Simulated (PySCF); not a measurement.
NICS in rings of unrelated molecules.

Probes without a nucleus sit at each ring's centroid and 1 Å off its mean plane on both sides; NICS is minus the shielding there, NICSzz its component along the normal. Level: GIAO PBE0/pcSseg-1 (PySCF, non-relativistic, gas phase) on the GFN2-xTB geometries, one conformer each. Atom numbers follow the mapped SMILES.

Question: Order these rings by mean NICS(1)zz, lowest (most negative) first (ppm).
A. ring C3–C4–P6 in `[CH3:1][CH2:2][C:3]1=[C:4]([F:5])[P:6]1[CH2:7][CH2:8][O:9][CH3:10]`
B. ring C2–C4–C5 in `[CH3:1][C:2]1([CH3:3])[CH2:4][C@@:5]1([F:6])[C:7](=[O:8])[F:9]`
C. ring C5–N6–N7–C8–O10 in `[CH3:1][Si:2]([CH3:3])([CH3:4])[c:5]1[n:6][n:7][c:8]([F:9])[o:10]1`
D. ring C3–C4–C5–S6–C7 in `[CH3:1][NH:2][c:3]1[cH:4][cH:5][s:6][c:7]1[S:8][CH3:9]`
E. ring C3–C4–O5–C6–C7–C8 in `[F:1][CH2:2][C@@H:3]1[CH2:4][O:5][CH:6]=[CH:7][C@@H:8]1[F:9]`
F. ring C2–C3–C4–N5 in `[CH3:1][C@H:2]1[CH2:3][CH2:4][N:5]1[CH3:6]`
G. ring C2–C3–N4–N6–N7 in `[CH3:1][c:2]1[cH:3][n:4]([CH3:5])[n:6][n+:7]1[CH:8]([CH3:9])[CH3:10]` (charge +1)

Answer: G (-28.6), C (-23.4), D (-21.7), B (-18.4), A (-8.5), E (0.5), F (2.8).

```csv
SMILES,ring,NICS(0),NICS(1),NICS(1)zz,HOMA,rms pucker (Å),ring atoms with four or more neighbours
Cc1cn(C)n[n+]1C(C)C,5-membered ring with 3 N; formal bonds all aromatic,-13.3,-12.1,-28.6,0.98,0.00,0
C[Si](C)(C)c1nnc(F)o1,5-membered ring with 2 N and O; formal bonds all aromatic,-9.3,-9.4,-23.4,0.40,0.00,0
CNc1ccsc1SC,5-membered ring with S; formal bonds all aromatic,-12.2,-10.1,-21.7,0.76,0.00,0
CC1(C)C[C@@]1(F)C(=O)F,3-membered carbocycle; formal bonds all single,-40.5,-7.5,-18.4,–,0.00,3
CCC1=C(F)P1CCOC,"3-membered ring with P; formal bonds 1 double, 2 single",-24.9,-5.0,-8.5,-1.16,0.00,0
FC[C@@H]1COC=C[C@@H]1F,"6-membered ring with O; formal bonds 1 double, 5 single",-1.4,-2.3,0.5,–,0.20,3
C[C@H]1CCN1C,4-membered ring with N; formal bonds all single,-4.0,-1.1,2.8,–,0.09,3
```

NICS(0) gives another order. The isotropic NICS(1) gives another order. Over the 4 rings with a HOMA value its correlation coefficient with NICS(1)zz is -0.96. HOMA uses Krygowski's 1993 parameters; it is left out where a ring has a four-coordinate atom, a triple bond, no multiple bond or a kind of bond without parameters. NICS(1) and NICS(1)zz are means over the two faces.

Run times: 7 timed runs behind this (PBE0/pcSseg-1 NMR shielding; inputs of 17 to 24 atoms) needed 17 s to 4.1 min of wall time each (median 52 s), on one thread of Arm Neoverse N1 or Arm Neoverse V1 (where recorded). Some hosts were shared with other jobs.
